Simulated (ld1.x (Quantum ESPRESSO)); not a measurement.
# Sc (Z = 21): RRKJ pseudisation with LDA (PZ), scalar-relativistic reference atom.

The input file (ld1.x (Quantum ESPRESSO) 7.5):

```
&input
   title='Sc', zed=21., rel=1, dft='PZ', iswitch=3,
   config='[Ar] 3d0 4s0 4p0',
   nld=3, rlderiv=2.85, eminld=-8.0, emaxld=5.0, deld=0.04
 /
 &inputp
   pseudotype=2, tm=.false., lloc=2,
   nlcc=.true.,
   file_pseudopw='Sc.UPF', file_wfcaegen='ae.wfc', file_wfcncgen='nc.wfc', file_beta='beta', file_chi='chi'
 /
3
3S  1  0   2.00   0.00  1.80  1.80  0.0
3P  2  1   6.00   0.00  1.70  1.70  0.0
3D  3  2   0.00   0.00  2.60  2.60  0.0
 &test
   configts(1)='3s2 3p6 3d0 4s0 4p0'
 /
```

Command:

```bash
ld1.x < Sc.in > Sc.out
```

Output (shortened: banner, matrices, multipoles, cross overlaps and the repeated all-electron block are left out):

```
Program LD1 v.7.5
     --------------------------- All-electron run ----------------------------

     Sc
     scalar relativistic calculation

     atomic number is 21.00
     dft =PZ   lsd =0 sic =0 latt =0  beta=0.20 tr2=1.0E-14
     Exchange-correlation= PZ
                           (   1   1   0   0   0   0   0)
     mesh =1173 r(mesh) = 100.03074 a.u. xmin = -7.00 dx = 0.01250
     1 Ry =  13.60569312 eV, c = 137.03599908

     n l     nl                  e(Ry)          e(Ha)          e(eV)
     1 0     1S 1( 2.00)      -324.7050      -162.3525     -4417.8368
     2 0     2S 1( 2.00)       -37.2114       -18.6057      -506.2873
     2 1     2P 1( 6.00)       -30.9648       -15.4824      -421.2972
     3 0     3S 1( 2.00)        -6.3349        -3.1675       -86.1908
     3 1     3P 1( 6.00)        -4.7502        -2.3751       -64.6292
     3 2     3D 1( 0.00)        -2.3910        -1.1955       -32.5306
     4 0     4S 1( 0.00)        -1.8182        -0.9091       -24.7381
     4 1     4P 1( 0.00)        -1.4332        -0.7166       -19.4994

     final scf error:  7.4E-15 reached in  19 iterations

     Etot =   -1521.318089 Ry,    -760.659045 Ha,  -20698.587064 eV

     Ekin =    1532.121673 Ry,     766.060836 Ha,   20845.577306 eV
     Encl =   -3574.891494 Ry,   -1787.445747 Ha,  -48638.876617 eV
     Eh   =     593.982707 Ry,     296.991353 Ha,    8081.546430 eV
     Exc  =     -72.530975 Ry,     -36.265487 Ha,    -986.834183 eV

     normalization and overlap integrals

     s(1S/1S) =  1.000000  <r> =   0.0732  <r2> =    0.0072  r(max) =   0.0476
     s(2S/2S) =  1.000000  <r> =   0.3446  <r2> =    0.1405  r(max) =   0.2845
     s(2P/2P) =  1.000000  <r> =   0.3082  <r2> =    0.1174  r(max) =   0.2329
     s(3S/3S) =  1.000000  <r> =   1.0573  <r2> =    1.2857  r(max) =   0.9213
     s(3P/3P) =  1.000000  <r> =   1.1295  <r2> =    1.4923  r(max) =   0.9565
     s(3D/3D) =  1.000000  <r> =   1.3509  <r2> =    2.2412  r(max) =   1.0055
     s(4S/4S) =  1.000000  <r> =   2.7042  <r2> =    8.2410  r(max) =   2.4731
     s(4P/4P) =  1.000000  <r> =   3.0639  <r2> =   10.6384  r(max) =   2.8024

     ------------------------ End of All-electron run ------------------------

     --------------------- Generating NC pseudopotential ---------------------

      Generating local pot.: lloc=2, matching radius rcloc =   2.6000

      Computing core charge for nlcc:

       r > 0.57 : true rho core
       r < 0.57 : rho core = a sin(br)/r    a=  17.96  b=   4.73

      Integrated core pseudo-charge :   2.80

      Wfc   3S  rcut= 1.787  Estimated cut-off energy=       42.12 Ry
      This function has    0 nodes for 0 < r <    1.787

      Wfc   3P  rcut= 1.700  Estimated cut-off energy=       63.03 Ry
      This function has    0 nodes for 0 < r <    1.700

     ------------------- End of pseudopotential generation -------------------

     Computing logarithmic derivative in   2.85550
     Computing logarithmic derivative in   2.85550
     Computing the partial wave expansion
     R is outside the sphere for l=    0 j= 0.00
     R is outside the sphere for l=    1 j= 0.00
       no projector for channel:   2

     ---------------------- Testing the pseudopotential ----------------------

     Sc
     scalar relativistic calculation

     atomic number is 21.00   valence charge is 11.00
     dft =PZ   lsd =0 sic =0 latt =0  beta=0.20 tr2=1.0E-14
     mesh =1173 r(mesh) = 100.03074 xmin = -7.00 dx = 0.01250

     n l     nl             e AE (Ry)        e PS (Ry)    De AE-PS (Ry)
     1 0     3S   1( 2.00)       -6.33491       -6.33491       -0.00000
     2 1     3P   1( 6.00)       -4.75016       -4.75016       -0.00000
     3 2     3D   1( 0.00)       -2.39095       -2.39095        0.00000
     2 0     4S   1( 0.00)       -1.81822       -2.02396        0.20574  !
     3 1     4P   1( 0.00)       -1.43318       -1.34586       -0.08733  !

     eps = 8.3E-15  iter =  3

     Etot =   -1521.318089 Ry,    -760.659045 Ha,  -20698.587064 eV
     Etotps =   -96.514115 Ry,     -48.257058 Ha,   -1313.141434 eV

     Ekin =      30.020240 Ry,      15.010120 Ha,     408.446177 eV
     Encl =    -178.062006 Ry,     -89.031003 Ha,   -2422.657005 eV
     Ehrt =      51.888565 Ry,      25.944283 Ha,     705.979897 eV
     Ecxc =     -17.480807 Ry,      -8.740403 Ha,    -237.838489 eV
     (Ecc =      -6.084823 Ry,      -3.042412 Ha,     -82.788240 eV)
     Epseu=      17.119891 Ry,       8.559946 Ha,     232.927985 eV

     ---------------------- End of pseudopotential test ----------------------
```

Generation and configuration tests took about 2.3 s on one core of a shared server CPU.
